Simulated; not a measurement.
Results of a calculation; reference values are marked as such.
Question: Isoelectronic series with 73 electrons, each ion in its NIST ground configuration. Level of theory: Dirac Kohn-Sham, LDA (Slater exchange, Perdew-Wang correlation), spin-unpolarised, spherical densities, point nucleus; open shells fill j = l - 1/2 first (a radial shooting solver on a logarithmic mesh with Libxc functionals). Total energies (hartree) and orbital eigenvalues (hartree) (* marks an orbital that is empty in some or all of the ions):

ion        configuration  E (hartree)     5d5/2*      5d3/2      4f7/2      4f5/2
Ta     [Xe] 4f14 5d3 6s2  -15616.6869   -0.12337   -0.14463   -0.86550   -0.93845
W+     [Xe] 4f14 5d4 6s1  -16156.1538   -0.41927   -0.44755   -1.44674   -1.52909
Re2+       [Xe] 4f14 5d5  -16707.2246   -0.77468   -0.81066   -2.11689   -2.20933
Os3+       [Xe] 4f14 5d5  -17269.9192   -1.26794   -1.31468   -2.98947   -3.09280
Ir4+       [Xe] 4f14 5d5  -17844.2710   -1.83040   -1.88885   -3.96157   -4.07658
Pt5+       [Xe] 4f14 5d5  -18430.3772   -2.45430   -2.52543   -5.02349   -5.15103
Hg7+       [Xe] 4f14 5d5  -19638.3013   -3.86876   -3.96842   -7.39445   -7.54972
Tl8+       [Xe] 4f14 5d5  -20260.3671   -4.65385   -4.76946   -8.69632   -8.86688
Pb9+       [Xe] 4f14 5d5  -20894.6820   -5.48841   -5.62117  -10.07249  -10.25932
Bi10+      [Xe] 4f14 5d5  -21541.3912   -6.37113   -6.52228  -11.52113  -11.72529
Po11+      [Xe] 4f14 5d5  -22200.6483   -7.30100   -7.47184  -13.04080  -13.26336
At12+      [Xe] 4f14 5d5  -22872.6156   -8.27718   -8.46907  -14.63027  -14.87237
Rn13+      [Xe] 4f14 5d5  -23557.4639   -9.29898   -9.51333  -16.28853  -16.55133
Fr14+      [Xe] 4f14 5d5  -24255.3734  -10.36585  -10.60412  -18.01472  -18.29944
Ra15+      [Xe] 4f14 5d5  -24966.5338  -11.47730  -11.74102  -19.80808  -20.11598
Ac16+      [Xe] 4f14 5d5  -25691.1450  -12.63291  -12.92367  -21.66797  -22.00034

Estimate the row of Au6+ ([Xe] 4f14 5d5).

Answer: E (hartree) -19028.3475; 5d5/2* -3.13482; 5d3/2 -3.21967; 4f7/2 -6.16917; 4f5/2 -6.31011.

Run times: 17 timed runs behind this took 0.22 to 0.26 s of wall time each (median 0.23 s), on one thread (processor not recorded).
